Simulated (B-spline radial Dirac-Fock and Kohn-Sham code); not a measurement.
## X-ray lines that fill the L1 vacancy in Cm⁵⁺

System: curium as Cm⁵⁺ in the configuration [Rn] 5f5.

Input file task.json (cfg lists n, l and occupation; rrms is the nuclear radius in fm):

```json
{"items": [{
  "Z": 96,
  "q": 5,
  "cfg": [[1, 0, 2], [2, 0, 2], [2, 1, 6], [3, 0, 2], [3, 1, 6], [3, 2, 10], [4, 0, 2], [4, 1, 6], [4, 2, 10], [4, 3, 14], [5, 0, 2], [5, 1, 6], [5, 2, 10], [5, 3, 5], [6, 0, 2], [6, 1, 6]],
  "A": 247,
  "rrms": 5.8153,
  "do": ["binding", "quiet", "decay"],
  "holes": ["K", "L1", "L2", "L3", "M1", "M2", "M3", "M4", "M5", "N1", "N2", "N3", "N4", "N5", "N6", "N7"]
}]}
```

Run with: `python xray_run.py task.json out`

Model: one-electron (LDA, Dirac) transition rates at Dirac-Fock energies. Program: a B-spline atomic structure program.

```
 line  multipole  energy (eV)  width (meV)  share (%)
L1-L3         E1       5562.1          213       6.94
L1-M2         E1      18584.4         1090       35.5
L1-M3         E1      19684.3          848       27.7
L1-M4         E2      20304.2         55.1       1.80
L1-M5         E2      20519.2         81.9       2.67
L1-N2         E1      23022.5          297       9.70
L1-N3         E1      23318.1          272       8.87
L1-N4         E2      23607.3         9.55      0.312
L1-N5         E2      23660.8         15.4      0.503
L1-O2         E1      24218.4         76.6       2.50
L1-O3         E1      24291.3         71.7       2.34
L1-O4         E2      24405.2         1.89     0.0617
L1-O5         E2      24416.3         3.10      0.101
L1-P2         E1      24510.3         15.7      0.513
L1-P3         E1      24524.9         14.5      0.472
```

The listed lines hold 100.0 % of the radiative rate. The radiative width is 3.06 eV in the length form and 3.09 eV in the velocity form; the two differ because the transition energies are not eigenvalue differences of the potential that gave the orbitals.

Values without a named source are computed, but for edge energies of neutral atoms, which are taken from tables.
